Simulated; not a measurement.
Program: an electronic-structure code.

Input:

```yaml
crystal:
  lattice:
    - [5.48, 0.0, 0.0]
    - [2.74, 4.745819, 0.0]
    - [0.0, 0.0, 15.39496]
  atoms:
    - { symbol: Tc, position: [0.0, 0.0, 0.0649563] }
    - { symbol: Tc, position: [0.5, 0.0, 0.0649563] }
    - { symbol: Tc, position: [0.0, 0.5, 0.0649563] }
    - { symbol: Tc, position: [0.5, 0.5, 0.0649563] }
    - { symbol: Tc, position: [-0.1666667, 0.3333333, 0.2076965] }
    - { symbol: Tc, position: [0.3333333, 0.3333333, 0.2076965] }
    - { symbol: Tc, position: [-0.1666667, 0.8333333, 0.2076965] }
    - { symbol: Tc, position: [0.3333333, 0.8333333, 0.2076965] }
    - { symbol: Tc, position: [0.0, 0.0, 0.3504368] }
    - { symbol: Tc, position: [0.5, 0.0, 0.3504368] }
    - { symbol: Tc, position: [0.0, 0.5, 0.3504368] }
    - { symbol: Tc, position: [0.5, 0.5, 0.3504368] }
    - { symbol: Al, position: [0.2460013, 0.7761608, 0.5076311] }
basis:
  ecutwfc: 600.0
kpoints:
  mp_grid: { grid: [4, 4, 1] }
hamiltonian:
  xc: pbe
scf:
  occupations: { method: gaussian, width: 0.1 }
  lower_state_search: "off"
  max_iter: 55
neb:
  images: 3
  f_tol: 0.05
  max_iterations: 8
  order_check: false
  constraints: [{ sites: [0, 1, 2, 3] }]
  final_atoms:
    - { symbol: Tc, position_ang: [0.0, 0.0, 0.0649563234] }
    - { symbol: Tc, position_ang: [0.5, 0.0, 0.0649563234] }
    - { symbol: Tc, position_ang: [-1.12e-08, 0.5000000224, 0.0649563234] }
    - { symbol: Tc, position_ang: [0.4999999888, 0.5000000224, 0.0649563234] }
    - { symbol: Tc, position_ang: [-0.1666666741, 0.3333333483, 0.2076965448] }
    - { symbol: Tc, position_ang: [0.3333333259, 0.3333333483, 0.2076965448] }
    - { symbol: Tc, position_ang: [-0.1666666853, 0.8333333707, 0.2076965448] }
    - { symbol: Tc, position_ang: [0.3333333147, 0.8333333707, 0.2076965448] }
    - { symbol: Tc, position_ang: [0.0, 0.0, 0.3504367663] }
    - { symbol: Tc, position_ang: [0.5, 0.0, 0.3504367663] }
    - { symbol: Tc, position_ang: [-1.12e-08, 0.5000000224, 0.3504367663] }
    - { symbol: Tc, position_ang: [0.4999999888, 0.5000000224, 0.3504367663] }
    - { symbol: Al, position_ang: [0.7460012976, 0.2761608519, 0.5076310689] }
```

Run as:

```bash
$ dft run input.yaml --threads 4 --pin off --max-ram 10240MiB --backend cpu --events-out ev --progress --plain --runs-dir out
```

Question: What happens when this is run?

Answer: The input was rejected before any iteration.

```
Error: 13 input errors — fix all and re-run
  1. invalid value for `neb.final_atoms`: atom 0 takes position alone, and under basis.gaussian position_ang alone
  2. invalid value for `neb.final_atoms`: atom 1 takes position alone, and under basis.gaussian position_ang alone
  3. invalid value for `neb.final_atoms`: atom 2 takes position alone, and under basis.gaussian position_ang alone
  4. invalid value for `neb.final_atoms`: atom 3 takes position alone, and under basis.gaussian position_ang alone
  5. invalid value for `neb.final_atoms`: atom 4 takes position alone, and under basis.gaussian position_ang alone
  6. invalid value for `neb.final_atoms`: atom 5 takes position alone, and under basis.gaussian position_ang alone
  7. invalid value for `neb.final_atoms`: atom 6 takes position alone, and under basis.gaussian position_ang alone
  8. invalid value for `neb.final_atoms`: atom 7 takes position alone, and under basis.gaussian position_ang alone
  9. invalid value for `neb.final_atoms`: atom 8 takes position alone, and under basis.gaussian position_ang alone
 10. invalid value for `neb.final_atoms`: atom 9 takes position alone, and under basis.gaussian position_ang alone
 11. invalid value for `neb.final_atoms`: atom 10 takes position alone, and under basis.gaussian position_ang alone
 12. invalid value for `neb.final_atoms`: atom 11 takes position alone, and under basis.gaussian position_ang alone
 13. invalid value for `neb.final_atoms`: atom 12 takes position alone, and under basis.gaussian position_ang alone
```

Cost: the PBE path search behind this (13 atoms in its input) lasted 0.03 s of wall time on 4 threads of AMD EPYC 9R45 (Zen 5). The host was shared, and the program was a development build.
